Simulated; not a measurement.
The numbers below are computed, except where a source is named.
The fermium ion Fm42+, 58 electrons, occupied as [Kr] 4d10 4f12. Code: a radial shooting solver on a logarithmic mesh with Libxc functionals. Model: scalar-relativistic Kohn-Sham, PBEsol, spin-polarised, spherical densities, finite nucleus; open shells are filled with parallel spins first (spin-orbit coupling, left out, can overturn this in heavy ions); Fermi nuclear charge, rms radius 5.89 fm (estimated from 0.836 A^(1/3) + 0.57 fm).

Unscreened Slater integrals over Kohn-Sham orbitals (hartree). They are taken over the spin-up orbitals.

integral,value
"F0(4f,4f)",3.1698
"F2(4f,4f)",1.6793
"F4(4f,4f)",1.0958
"F6(4f,4f)",0.80174
"F0(4f,4d)",3.0363
"F2(4f,4d)",1.5140
"F4(4f,4d)",0.98314
"G1(4f,4d)",1.5810
"G3(4f,4d)",1.0810
"G5(4f,4d)",0.79121
"F0(4f,4p)",3.0652
"F2(4f,4p)",1.5509
"G2(4f,4p)",1.2559
"G4(4f,4p)",0.91430
"F0(4d,4d)",2.9663
"F2(4d,4d)",1.5128
"F4(4d,4d)",1.0267
"F0(4d,4p)",2.9894
"F2(4d,4p)",1.5330
"G1(4d,4p)",1.9221
"G3(4d,4p)",1.2241
"F0(4p,4p)",3.0203
"F2(4p,4p)",1.5726

Derived for the open shells (J is the average intra-shell exchange parameter used in DFT+U). 4f: F4/F2 = 0.653, F6/F2 = 0.477, J = (286 F2 + 195 F4 + 250 F6)/6435 = 0.1390 hartree.

The calculation behind this took 0.21 s of wall time on one thread (processor not recorded).
